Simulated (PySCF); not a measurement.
Cl2Mg, charge -1, doublet, at a GFN2-xTB geometry (such geometries of metal compounds can be far from the true shape) (a state made from the parent by changing its charge; the spin is typed, not shown lowest).

PySCF was given this input:
```python
from pyscf import gto, scf

mol = gto.Mole()
mol.atom = '''
    Mg    0.00000000    0.00000000    0.00000000
    Cl    0.00000000    0.00000000    2.32022441
    Cl   -0.00000000   -0.00000000   -2.32022441
'''
mol.basis = '6-31g**'
mol.charge = -1
mol.spin = 1
mol.verbose = 4
mol.symmetry = True
mol.build()

mf = scf.UHF(mol)
mf.kernel()
mf.analyze()
```

**Question.** What HOMO energy does HF/6-31G** run with PySCF give?

**Answer.** -0.45 eV (the singly occupied spin-up level; 6-31G** has no diffuse functions, which a weakly bound anion needs, so this level can shift markedly in a larger basis)

**Question.** What total energy does HF/6-31G** give?

**Answer.** -1118.7222 Eh

**Question.** Predict the nuclear repulsion energy from HF/6-31G**.

**Answer.** 126.0095 Eh

**Question.** Predict the <S^2> from HF/6-31G**.

**Answer.** 0.754

**Question.** Estimate the number of basis functions that HF/6-31G** returns for this input.

**Answer.** 54

These values belong to the state on which the SCF converged, which isn't shown to be the lowest.
